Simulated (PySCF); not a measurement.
Isomers of C3H10Sn. Level of theory: PBE0-D3(BJ)/def2-SVP geometry optimisation, gas phase, def2 core potentials past Kr in PySCF 2.14.0. One conformer each; no zero-point energy, no entropy. No frequencies were run at this level. Point groups hold within 0.08 Å.

Question: Rank from lowest to highest electronic energy at this level (kJ/mol).
A. Sn(iPr)H3 (`[SnH3][CH](C)C`)
B. SnH2MeEt (`C[CH2][SnH2][CH3]`)
C. SnHMe3, `[CH3][SnH]([CH3])[CH3]`

Answer: C (0.0), B (24.9), A (40.7).

```
                    SMILES      E (Eh)  E rel (kJ/mol)  dipole (D)  point group     A, B, C (MHz)
[H][Sn]([CH3])([CH3])[CH3]  -334.39052             0.0        0.60            –  3918, 3908, 2452
 [H][Sn]([H])([CH3])[CH2]C  -334.38104            24.9        0.87      near Cs  9312, 2086, 1811
 [H][Sn]([H])([H])[CH](C)C  -334.37502            40.7        0.97            –  7159, 2092, 1751
```

Question: How do the relative energies change in single points at PBE0/pcSseg-1 (def2-TZVP on Sn) (no added dispersion term) on the same geometries?

Answer: 
| SMILES | PBE0-D3(BJ)/def2-SVP (kJ/mol) | PBE0/pcSseg-1 (def2-TZVP on Sn) (kJ/mol) | shift |
| --- | --- | --- | --- |
| [H][Sn]([CH3])([CH3])[CH3] | 0.0 | 0.0 | 0.0 |
| [H][Sn]([H])([CH3])[CH2]C | 24.9 | 33.3 | +8.4 |
| [H][Sn]([H])([H])[CH](C)C | 40.7 | 58.4 | +17.7 |

Each column counts from its own lowest isomer. The order is unchanged; the largest shift is 17.7 kJ/mol.

Question: As an exercise, what shares would exp(−E/RT) give at 2000 K from these electronic energies alone (no entropy, no degeneracies)?

Answer: RT = 16.629 kJ/mol: [H][Sn]([CH3])([CH3])[CH3] 76.3 %, [H][Sn]([H])([CH3])[CH2]C 17.1 %, [H][Sn]([H])([H])[CH](C)C 6.6 %.

Wall times with 14 atoms in the input: PBE0/pcSseg-1 Sn:def2-TZVP NMR shielding (3 runs), 50 to 54 s each; PBE0-D3(BJ)/def2-SVP geometry optimisation (3 runs), 99 s to 2.4 min each. They ran on one thread of AMD EPYC or Intel Xeon at 2.5 GHz. The times give a sense of scale, and aren't a controlled comparison. The hosts were shared with other jobs, which can slow a run.
